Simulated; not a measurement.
Input (PBE/def2-TZVP):

Input:
```yaml
crystal:
  periodic: [false, false, false]
  atoms:
    - {symbol: Al, position_ang: [-0.00121496, -0.01498404, 1.29421651]}
    - {symbol: Al, position_ang: [0.00121496, 0.01498404, -1.29421651]}
    - {symbol: H, position_ang: [1.34717406, -0.03150224, 2.13754455]}
    - {symbol: H, position_ang: [-1.35118512, -0.01796590, 2.13516815]}
    - {symbol: H, position_ang: [0.00875948, 1.37382376, -2.12073067]}
    - {symbol: H, position_ang: [-0.00474843, -1.32435563, -2.15198203]}
basis:
  gaussian:
    orbitals: def2-TZVP
hamiltonian:
  xc: {name: PBE}
relax: {f_tol: 0.003, max_steps: 100}
```

Output:

```
Functional definition: PBE
integrals: 0.03 GiB planned
694 factors; their error is unknown
mean field: 0.21 GiB planned
mean field evaluation 1: about -13248.4842 eV, gradient 2.0e1 eV
mean field evaluation 2: about -13249.2549 eV, gradient 1.4e1 eV
mean field evaluation 4: about -13250.1805 eV, gradient 3.3e-1 eV
mean field evaluation 8: about -13250.1725 eV, gradient 1.8e-2 eV
mean field -13250.17254565 eV, -486.9348597630 hartree, gradient 4.0e-6 eV, S^2 0.000000; 0 other end points of the search recorded, 0 dependent functions left out
the calculation of the forces begins
reference -13250.17259449 eV, -486.9348615578 hartree; 15, 15 occupied and 83, 83 virtual orbitals, 694 factors
relax step   1: F+E_penalty+E_count = -13250.17254565 eV  Δ(F+E_penalty+E_count) = +0.000e0 eV  max|allowed force component| = 1.726e-1 eV/Å  Δτ_max = 0.0000 Å  (24 SCF iters, accepted)
these checks for a lower state are left out or cut short: starts, cluster_reference, orbital_swaps, neighbouring_geometries, increment
integrals: 0.03 GiB planned
694 factors; their error is unknown
mean field: 0.21 GiB planned
mean field evaluation 16: about -13250.1862 eV, gradient 6.3e-1 eV
mean field -13250.17874101 eV, -486.9350874384 hartree, gradient 8.7e-5 eV, S^2 0.000000; 0 other end points of the search recorded, 0 dependent functions left out
the calculation of the forces begins
reference -13250.17878983 eV, -486.9350892325 hartree; 15, 15 occupied and 83, 83 virtual orbitals, 694 factors
relax step   2: F+E_penalty+E_count = -13250.17874101 eV  Δ(F+E_penalty+E_count) = -6.195e-3 eV  max|allowed force component| = 6.257e-2 eV/Å  Δτ_max = 0.0167 Å  (24 SCF iters, accepted)
these checks for a lower state are left out or cut short: starts, cluster_reference, orbital_swaps, neighbouring_geometries, increment
integrals: 0.03 GiB planned
694 factors; their error is unknown
mean field: 0.21 GiB planned
mean field -13250.17901091 eV, -486.9350973571 hartree, gradient 5.5e-6 eV, S^2 0.000000; 0 other end points of the search recorded, 0 dependent functions left out
the calculation of the forces begins
reference -13250.17905971 eV, -486.9350991503 hartree; 15, 15 occupied and 83, 83 virtual orbitals, 694 factors
relax step   3: F+E_penalty+E_count = -13250.17901091 eV  Δ(F+E_penalty+E_count) = -2.699e-4 eV  max|allowed force component| = 5.560e-3 eV/Å  Δτ_max = 0.0030 Å  (20 SCF iters, accepted)
these checks for a lower state are left out or cut short: starts, cluster_reference, orbital_swaps, neighbouring_geometries, increment
integrals: 0.03 GiB planned
694 factors; their error is unknown
mean field: 0.21 GiB planned
mean field evaluation 32: about -13250.1790 eV, gradient 2.0e-5 eV
mean field -13250.17901449 eV, -486.9350974887 hartree, gradient 2.0e-5 eV, S^2 0.000000; 0 other end points of the search recorded, 0 dependent functions left out
the calculation of the forces begins
reference -13250.17906329 eV, -486.9350992820 hartree; 15, 15 occupied and 83, 83 virtual orbitals, 694 factors
relax step   4: F+E_penalty+E_count = -13250.17901449 eV  Δ(F+E_penalty+E_count) = -3.581e-6 eV  max|allowed force component| = 6.247e-4 eV/Å  Δτ_max = 0.0010 Å  (17 SCF iters, accepted)
integrals: 0.03 GiB planned
694 factors; their error is unknown
mean field: 0.21 GiB planned
mean field -13250.17901449 eV, -486.9350974887 hartree, gradient 2.0e-5 eV, S^2 0.000000; 1 other end points of the search recorded, 0 dependent functions left out
the calculation of the forces begins
reference -13250.17906329 eV, -486.9350992820 hartree; 15, 15 occupied and 83, 83 virtual orbitals, 694 factors
Total energy: -13250.17906329 eV, -486.9350992820 hartree
Atom 0 at    -0.001218    -0.015020     1.297291 Å, force    -0.000001    -0.000007     0.000625 eV/Å
Atom 1 at     0.001218     0.015020    -1.297291 Å, force     0.000001     0.000007    -0.000625 eV/Å
Atom 2 at     1.359824    -0.031714     2.150402 Å, force     0.000126     0.000004    -0.000363 eV/Å
Atom 3 at    -1.363859    -0.018051     2.148003 Å, force    -0.000125     0.000005    -0.000363 eV/Å
Atom 4 at     0.008835     1.386634    -2.133430 Å, force     0.000000     0.000121     0.000364 eV/Å
Atom 5 at    -0.004800    -1.336868    -2.164975 Å, force    -0.000001    -0.000130     0.000362 eV/Å
Dipole moment:    -0.000000    -0.000000     0.000000 e Å
```
